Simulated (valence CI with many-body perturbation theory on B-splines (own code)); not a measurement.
# Ts III: what each term of the Hamiltonian does

Calculated by configuration interaction combined with many-body perturbation theory (CI+MBPT): five valence electrons over a frozen Dirac-Fock core [Rn] 5f14 6d10, a basis of 9 s, 9 p, 8 d, 6 f, 3 g, 1 h functions for each j, with the one-electron correlation potential Σ1, the two-electron term Σ2, the three-electron term Σ3, Breit, model QED; selected CI, second order for the rest, scaled by the run's own slope (own B-spline code, finite nucleus).

No measured spectrum was set against this ion. As an estimate, levels hold to about 250 cm⁻¹ or 0.2 % of their energy and the worst to 1 %, as in measured heavy ions of charge 2 to 7. Core correlation moves these levels by up to 8100 cm⁻¹, and in measured spectra 5 to 20 % of such shifts remained as error; rates that hang on mixing are uncertain with them. The list stops below the first excitations out of the core. The start configuration was taken from a lighter ion of the sequence.

Each rung adds one term. CI alone is the Dirac-Coulomb CI over the frozen core; QED comes last and gives the full result, which names the levels. Energies are above (7s^2 7p1/2^2 7p3/2) J=3/2 on the same rung, in cm⁻¹. A blank means that the level has no clear partner on that rung.

Levels are named by their leading jj configuration (3d3/2^4 stands for four electrons in 3d with j = 3/2), which in mixed levels can hold well under half, so a name can repeat and another be missing.

| Level | CI alone | + Σ1 | + Σ2 | + Σ3 | + Breit | Full |
| --- | --- | --- | --- | --- | --- | --- |
| (7s^2 7p1/2^2 8s) J=1/2 | 58252 | 62610 | 60577 | 61152 | 61267 | 61387 |
| (7s^2 7p1/2 7p3/2^2) J=3/2 | 65037 | 69964 | 71758 | 73150 | 72261 | 72234 |
| (7s^2 7p1/2 7p3/2^2) J=5/2 | 70252 | 75287 | 76460 | 78080 | 77202 | 77173 |
| (7s^2 7p1/2^2 7d3/2) J=3/2 | 73780 | 78357 | 78317 | 79101 | 79084 | 79041 |
| (7s^2 7p1/2^2 8p1/2) J=1/2 |  |  | 82792 | 83452 | 83517 | 83517 |
| (7s^2 7p1/2^2 7d5/2) J=5/2 | 79461 | 84357 | 83662 | 84553 | 84531 | 84501 |
| (7s^2 7p1/2 7p3/2^2) J=1/2 |  |  | 85014 | 86180 | 85417 | 85396 |
| (7s^2 7p1/2^2 8p3/2) J=3/2 | 96196 | 101197 | 99430 | 99994 | 100038 | 100045 |
| (6f5/2 7s^2 7p1/2^2) J=5/2 | 106607 | 110957 | 109258 | 109273 | 109190 | 109152 |
| (6f7/2 7s^2 7p1/2^2) J=7/2 | 107673 | 112345 | 110578 | 110904 | 110827 | 110791 |

Q: How does the ionisation energy move along the ladder, and which term matters most?

A: CI alone 21.952, + Σ1 22.728, + Σ2 22.477, + Σ3 22.547, + Breit 22.554, + QED 22.554 eV. The largest step is Σ1, 0.776 eV.

The run behind this needed 3.8 min of wall time on one thread of Intel Xeon at 2.3 GHz. The host was shared with other jobs, which can slow a run.
